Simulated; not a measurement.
Species: NO, charge 0, multiplicity 2. 
Structure (B3LYP-D3(BJ)/def2-TZVP minimum search):
```
N
O 1 1.1449
```
Charge 0, spin multiplicity 2.

Basis-set convergence of Hartree-Fock and CCSD(T) correlation energies (hartree) with the program. Frozen core in correlated methods unless marked; unrestricted references for open shells; no spin-orbit coupling. No relativistic terms.

 The program attaches cautions to coupled-cluster runs of this state: large orbital response.

```csv
basis,functions,E(HF),"E(corr, CCSD(T))"
cc-pVDZ,28,-129.26108,-0.33650
cc-pVTZ,60,-129.29743,-0.41925
cc-pVQZ,110,-129.30715,-0.44720
cc-pV5Z,182,…,…
```

Complete the blanks.


- cc-pV5Z, E(HF): -129.30949
- cc-pV5Z, E(corr, CCSD(T)): -0.45728
